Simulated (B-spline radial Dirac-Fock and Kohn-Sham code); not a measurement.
# Magnetic form factor of the 4f shell of Pu³⁵⁺

System: the Pu³⁵⁺ ion, [Kr] 4d10 4f13.

The run's input, task.json:

```json
{"items": [{
  "Z": 94,
  "q": 35,
  "cfg": [[1, 0, 2], [2, 0, 2], [2, 1, 6], [3, 0, 2], [3, 1, 6], [3, 2, 10], [4, 0, 2], [4, 1, 6], [4, 2, 10], [4, 3, 13]],
  "A": 244,
  "rrms": 5.8948,
  "do": ["scatter"],
  "s": [0.0, 0.04, 0.05, 0.07, 0.09, 0.11, 0.14, 0.18, 0.24, 0.3, 0.39, 0.5, 0.64, 0.82, 1.05, 1.34, 1.72, 2.2, 2.82, 3.61, 4.63, 5.93, 7.6],
  "pz": [0, 0.1, 0.2, 0.3, 0.4, 0.5, 0.6, 0.8, 1.0, 1.2, 1.4, 1.6, 1.8, 2.0, 2.5, 3.0, 4.0, 5.0, 7.0, 10.0, 15.0, 20.0, 30.0, 40.0, 60.0, 100.0],
  "hv_scatter": [2000, 10000, 17479.3, 20000, 30000, 50000, 100000, 1000000]
}]}
```

Run with: `python xray_run.py task.json out`

Calculated with a radial B-spline solver, using configuration-average Dirac-Fock orbitals. ⟨j_K⟩ is the integral of the 4f radial density with the spherical Bessel function j_K(4πsr), s = sin θ/λ.

Hund's rules give S = 1/2, L = 3, J = 7/2 for 4f13, so g = 1.143, and the dipole approximation is F = ⟨j0⟩ + C₂⟨j2⟩ with C₂ = (2 − g)/g = 0.750.

```
s (Å⁻¹)    ⟨j0⟩    ⟨j2⟩    ⟨j4⟩    ⟨j6⟩  F (dipole)
      0  1.0000  0.0000  0.0000  0.0000      1.0000
   0.04  0.9986  0.0006  0.0000  0.0000      0.9990
   0.05  0.9978  0.0009  0.0000  0.0000      0.9985
   0.07  0.9957  0.0017  0.0000  0.0000      0.9970
   0.09  0.9929  0.0028  0.0000  0.0000      0.9950
   0.11  0.9894  0.0042  0.0000  0.0000      0.9926
   0.14  0.9829  0.0068  0.0000  0.0000      0.9880
   0.18  0.9720  0.0111  0.0000  0.0000      0.9803
   0.24  0.9507  0.0195  0.0002  0.0000      0.9653
    0.3  0.9240  0.0299  0.0004  0.0000      0.9464
   0.39  0.8750  0.0486  0.0010  0.0000      0.9114
    0.5  0.8027  0.0753  0.0026  0.0001      0.8592
   0.64  0.6972  0.1120  0.0064  0.0002      0.7813
   0.82  0.5518  0.1576  0.0149  0.0009      0.6700
   1.05  0.3731  0.2023  0.0318  0.0031      0.5248
   1.34  0.1901  0.2265  0.0590  0.0094      0.3600
```

Radial moments of the shell: ⟨r²⟩ = 0.1191, ⟨r⁴⟩ = 0.02345, ⟨r⁶⟩ = 0.006947 in powers of bohr.
